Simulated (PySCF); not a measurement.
Se(Cl)(Et) (C2H5ClSe), SMILES CC[Se]Cl.

The structure is a stationary point at ωB97X-D3(BJ)/def2-SVP. Other conformers were not sampled.

Two levels are set side by side: TDA-PBE/def2-SVPD (PySCF) and TDA-M06-2X/def2-SVPD (PySCF). Vertical, same geometry. The lowest singlet is HOMO→LUMO 99 % with PBE and HOMO→LUMO 97 % with the other functional; states are paired by order. Differences are taken from unrounded values.

| quantity | TDA-PBE |
|---|---|
| lowest singlet excitation (eV) | 2.71 |
| lowest triplet excitation (TDA) (eV) | 1.96 |

Problem. These are the TDA-PBE values. What does TDA-M06-2X give? (An estimate is asked for; the answer gives what the named calculation found.)

Solution. 
```
quantity                              TDA-M06-2X  TDA-PBE minus TDA-M06-2X
------------------------------------  ----------  ------------------------
lowest singlet excitation (eV)              2.83                     -0.12
lowest triplet excitation (TDA) (eV)        2.15                     -0.19
```

A lower first singlet is the usual sign of a functional without exact exchange. Differences between two approximate levels are no errors against the true value.

Rough cost on one machine, each run with all the roots and properties that it gave: TDA-M06-2X against TDA-PBE about 9 times.
